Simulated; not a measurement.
Values are calculated unless marked as measured or tabulated.
Species: the osmium ion Os2+. Configuration: [Kr] 4d10 4f14 5s1 5p6 5d6 6p1 (not the ground configuration).

Code: a radial shooting solver on a logarithmic mesh with Libxc functionals. Model: scalar-relativistic Kohn-Sham, LDA (Slater exchange, Perdew-Wang correlation), spin-polarised, spherical densities, finite nucleus; open shells are filled with parallel spins first (spin-orbit coupling, left out, can overturn this in heavy ions); Fermi nuclear charge, rms radius 5.4126 fm.

Energy parts (hartree):
| part | energy |
|---|---|
| total | -17236.4688 |
| kinetic | 19090.8990 |
| electron-nucleus | -42650.7120 |
| Hartree | 6650.8731 |
| exchange-correlation | -327.5288 |

Orbitals (lengths in bohr, moments of r in powers of bohr; r(max) is where P^2 peaks; r(90%) holds 90 % of the orbital's charge):
| orbital | occ. | eigenvalue (hartree) | r(max) | r(90%) | <r^2> | <r^4> |
|---|---|---|---|---|---|---|
| 1s up | 1 | -2712.555 | 0.01104 | 0.0324 | 0.0004341 | 5.135e-07 |
| 1s down | 1 | -2712.547 | 0.01104 | 0.0324 | 0.0004341 | 5.135e-07 |
| 2s up | 1 | -473.3060 | 0.06345 | 0.116 | 0.006651 | 0.00007643 |
| 2s down | 1 | -473.2919 | 0.06345 | 0.116 | 0.006651 | 0.00007643 |
| 2p up | 3 | -412.5579 | 0.05220 | 0.110 | 0.005535 | 0.00006068 |
| 2p down | 3 | -412.5453 | 0.05220 | 0.110 | 0.005535 | 0.00006068 |
| 3s up | 1 | -110.8721 | 0.1789 | 0.285 | 0.04307 | 0.002793 |
| 3s down | 1 | -110.8628 | 0.1789 | 0.285 | 0.04307 | 0.002793 |
| 3p up | 3 | -93.02651 | 0.1775 | 0.291 | 0.04393 | 0.003025 |
| 3p down | 3 | -93.01683 | 0.1775 | 0.291 | 0.04393 | 0.003024 |
| 3d up | 5 | -73.01590 | 0.1444 | 0.273 | 0.03639 | 0.002329 |
| 3d down | 5 | -73.00410 | 0.1444 | 0.273 | 0.03639 | 0.002329 |
| 4s up | 1 | -24.14206 | 0.4050 | 0.620 | 0.2109 | 0.06443 |
| 4s down | 1 | -24.12393 | 0.4050 | 0.620 | 0.2108 | 0.06433 |
| 4p up | 3 | -18.28407 | 0.4252 | 0.668 | 0.2404 | 0.08595 |
| 4p down | 3 | -18.26468 | 0.4253 | 0.667 | 0.2401 | 0.08568 |
| 4d up | 5 | -10.99915 | 0.4346 | 0.732 | 0.2772 | 0.1231 |
| 4d down | 5 | -10.97543 | 0.4346 | 0.731 | 0.2764 | 0.1222 |
| 4f up | 7 | -2.89623 | 0.4049 | 0.906 | 0.3795 | 0.3133 |
| 4f down | 7 | -2.86100 | 0.4045 | 0.897 | 0.3731 | 0.3000 |
| 5s up | 1 | -4.33089 | 0.9107 | 1.43 | 1.118 | 1.817 |
| 5s down | 0 | -4.22074 | 0.9075 | 1.42 | 1.111 | 1.796 |
| 5p up | 3 | -2.81128 | 1.024 | 1.67 | 1.494 | 3.360 |
| 5p down | 3 | -2.69018 | 1.020 | 1.67 | 1.489 | 3.351 |
| 5d up | 5 | -1.08123 | 1.304 | 2.42 | 2.935 | 14.62 |
| 5d down | 1 | -0.96028 | 1.305 | 2.47 | 3.036 | 16.07 |
| 5f up | 0 | -0.19546 | 4.293 | 7.72 | 29.57 | 1468 |
| 5f down | 0 | -0.17080 | 5.128 | 8.96 | 40.41 | 2651 |
| 6s up | 0 | -0.90353 | 2.229 | 3.56 | 6.906 | 69.38 |
| 6s down | 0 | -0.81727 | 2.261 | 3.68 | 7.300 | 78.64 |
| 6p up | 1 | -0.60704 | 2.740 | 4.42 | 10.56 | 163.3 |
| 6p down | 0 | -0.54136 | 2.827 | 4.66 | 11.59 | 199.9 |
| 6d up | 0 | -0.29993 | 4.167 | 6.70 | 24.10 | 858.1 |
| 6d down | 0 | -0.27012 | 4.477 | 7.24 | 28.05 | 1164 |
| 7p up | 0 | -0.23636 | 6.183 | 9.14 | 46.67 | 3046 |
| 7p down | 0 | -0.22177 | 6.528 | 9.62 | 51.69 | 3739 |

The highest occupied level is 6p up at -16.518 eV. The configuration is held as typed, so some empty levels lie below it. Spin moment in Bohr magnetons: 6. Summed over all electrons, <r^2> = 48.99 bohr^2, which gives a Langevin (diamagnetic) susceptibility term of -38.8 x 10^-6 cm^3/mol. The spin density at the nucleus is 1103 e/bohr^3 (1s 3, 2s -1, 3s 0, 4s 0, 5s 1101). The density falls to 0.001 e/bohr^3 at r = 4.14 bohr. The electron density at the nucleus is 1.78e+06 e/bohr^3 (large components only).

Run time: the calculation behind this needed 0.29 s of wall time on one thread of Arm Neoverse V2. The host was shared, so the time is rough.
